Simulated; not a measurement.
Reactions of GeH₅ISSi, SMILES `[GeH3][S][SiH2]I`.

Isolated molecules relaxed with PBE0-D4/def2-TZVP; ΔE leaves out vibrations. CCSD(T)/CBS is the MP2 limit (def2-TZVPP, def2-QZVPP) plus CCSD(T) − MP2 in def2-TZVPP, frozen cores. This one scheme is used for every species, atoms too. DFT in def2-TZVPP. Open shells (•) are unrestricted, without spin–orbit coupling. Spin–orbit coupling would lower the free atoms: strongly for I. Elements past krypton have def2 core potentials. Bonds to Ge, I are less sure, by a few kJ/mol each and by 10 to 20 or more in all where they break to atoms, as the def2 sets lack core-valence functions. Scalar relativity is left out up to krypton. One conformer a species, not always the lowest.

```tsv
reaction	CCSD/CBS(def2) (kcal/mol)	ωB97M-V (kcal/mol)	PBE-D4 (kcal/mol)	B2PLYP (kcal/mol)	CCSD(T)/CBS(def2) (kcal/mol)
`[GeH3][S][SiH2]I` + HCl → `Cl[SiH2][S][GeH3]` + HI	-1.9	-3.4	-1.8	-3.1	-1.6
`[GeH3][S][SiH2]I` + `CO[SiH2][SiH](O)F` → `O[SiH](F)[SiH2]I` + `CO[SiH2][S][GeH3]`	-5.1	-6.2	-6.2	-4.8	-5.5
`[GeH3][S][SiH2]I` + NH₃ → `N[SiH2][S][GeH3]` + HI	7.9	6.6	8.7	6.5	8.4
`[GeH3][S][SiH2]I` + H₂ → `[SiH3][S][GeH3]` + HI	15.7	15.1	16.5	14.2	16.9
`[GeH3][S][SiH2]I` → I• + `[SiH2][S][GeH3]`•	81.4	79.5	79.2	76.8	84.0
`[GeH3][S][SiH2]I` + CH₃SH → `CS[SiH2]I` + `[SH][GeH3]`	0.4	-0.2	-0.7	-0.2	0.3
```

Largest T1 diagnostic: 0.014, for `[SiH2][S][GeH3]`•.

Wall-clock times of runs on species here (2 to 13 atoms): PBE-D4/def2-TZVPP single point (15 runs), 0.1 to 10 s each on 2 to 4 threads, plus one NVIDIA H100 GPU for 2 of the runs; PBE0-D4/def2-TZVP vibrational analysis (13 runs), 0.15 s to 6.4 min each on 2 to 4 threads. They ran on various AMD EPYC, Arm Neoverse and Intel Xeon processors (where recorded). Some hosts and some GPUs were shared with other jobs. The program was a development build.
